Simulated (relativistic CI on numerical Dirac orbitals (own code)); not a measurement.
# What each ingredient does to the levels of Sg5+

Base calculation: Dirac-Coulomb-Breit CI, orbitals from a KLI potential per configuration, a model potential for QED, valence Slater integrals scaled by 0.85, P86 correlation energy added to each configuration.

CI space (outside the closed core [Xe] 4f14 5d10): 5f14.6s2.6p6.6d, 5f14.6s2.6p6.7s, 5f14.6s2.6p6.7p, 5f14.6s2.6p6.6f, 5f14.6s2.6p6.6g, 5f14.6s2.6p6.8s, 5f14.6s2.6p6.7d, 5f14.6s2.6p5.6d2, 5f14.6s2.6p6.8p, 5f13.6s2.6p6.6d2, 5f13.6s2.6p6.6d.7s, 5f14.6s2.6p6.7f, 5f14.6s2.6p6.9s, 5f14.6s2.6p6.8d, 5f14.6s2.6p6.9p, 5f14.6s2.6p5.6d.6f, 5f13.6s2.6p6.6d.7p, 5f14.6s2.6p5.6d.7s, 5f14.6s2.6p5.6d.6g, 5f13.6s2.6p6.6d.6f, 5f14.6s2.6p5.6d.7p, 5f13.6s2.6p6.6d.8s, 5f14.6s.6p6.6d2, 5f13.6s2.6p6.6d.7d. Double excitations out of closed p, d and f shells are left out; levels of such configurations are missing from the list, as are those of other unlisted configurations, and high levels can miss mixing partners.

Variants: (1) Slater integrals left unscaled; (2) no correlation estimate; (3) configuration mixing switched off; (4) non-relativistic limit. Shifts of the energy above 5f14.6s2.6p6.6d 2D_3/2, in cm⁻¹, for the lowest level and the first level of each name with at least 55 % of one term (blank where a level changes its place among those of its configuration and J or its character, or is not in the variant):

```csv
Level,Base,Δ(1),Δ(2),Δ(3),Δ(4)
5f14.6s2.6p6.6d 2D_3/2,0.0,0.0,0.0,0.0,0.0
5f14.6s2.6p6.6d 2D_5/2,15104.0,+30.8,+5.6,-410.9,-15104.0
5f14.6s2.6p6.7s 2S_1/2,38588.4,-826.9,-3537.6,+790.1,+74010.7
5f14.6s2.6p6.7p 2P°_1/2,107667.2,-897.1,-4648.1,+1230.7,+59117.3
5f14.6s2.6p6.7p 2P°_3/2,150185.3,-124.9,-4653.6,-1193.1,+16599.2
5f14.6s2.6p6.6f 2F°_5/2,232389.8,-834.7,-5122.9,+1526.0,+2426.2
5f14.6s2.6p6.6f 2F°_7/2,233554.6,-793.3,-5129.8,+1049.5,+1261.4
5f14.6s2.6p6.7d 2D_3/2,235046.7,+158.4,-4590.8,-2072.0,+12962.4
5f14.6s2.6p6.8s 2S_1/2,239013.6,+463.3,-5130.9,-3001.4,+37524.9
5f14.6s2.6p6.7d 2D_5/2,240377.2,+153.7,-4590.8,-2055.5,+7631.9
5f13.6s2.6p6.6d2 4F°_9/2,252416.8,-2168.4,-3789.8,-2112.0,
5f13.6s2.6p6.6d2 4I°_13/2,255941.5,-1219.2,-3795.1,-3084.1,+109589.8
5f13.6s2.6p6.6d2 4H°_13/2,266718.9,-294.3,-3801.2,-3016.8,+100725.0
5f14.6s2.6p6.8p 2P°_1/2,267165.8,-564.1,-5173.4,-1918.1,+32468.2
5f13.6s2.6p6.6d2 4I°_9/2,271698.5,-830.5,-3815.8,-2623.9,
5f14.6s2.6p5.6d2 4D°_1/2,273133.2,-2575.8,-2763.5,-2958.6,-24168.2
5f13.6s2.6p6.6d2 2I°_13/2,281093.2,+1451.4,-3802.1,-3040.8,+87116.0
```

At this charge configurations can still be misplaced by up to about 7 % of their energy. Levels and lines within the n = 5 or 6 shells can be off by up to 10 % or somewhat more, and those that change n by about 2 %, since core polarisation is missing. Levels that differ in their count of f electrons can be misplaced by several ten thousand cm⁻¹, since the correlation energy of f electrons is missing or only estimated; rates across such gaps can be off by orders of magnitude.

Ionisation energy from the two ground configurations alone: base 59.26 eV; no correlation estimate 58.13 eV. The NIST ASD value (semi-empirical) is 59.3 eV.

LS names give the leading component of a level, which can be under half, so a name can repeat, a term be missing and a line seem to break the LS rules.

Run times: 5 timed runs behind this took 3.1 to 4.3 s of wall time each (median 4.3 s), on one thread of Arm Neoverse V1. The hosts were shared, so the times are rough.
